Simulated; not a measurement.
Input:

Input:
```yaml
crystal:
  periodic: [false, false, false]
  atoms:
    - {symbol: Si, position_ang: [-0.00000000, -0.00000000, -1.14275119]}
    - {symbol: Cl, position_ang: [0.00000000, 0.00000000, 0.94108922]}
basis:
  gaussian:
    orbitals: def2-TZVP
hamiltonian:
  xc: {name: wB97X-V}
magnetization: {spin_polarized: true, initial_magnetization: 1}
relax: {f_tol: 0.003, max_steps: 100}
```

Q: Which total energy does the run end on?

A: -749.56195 Eh (wB97X-V/def2-TZVP). The basis has 74 functions.
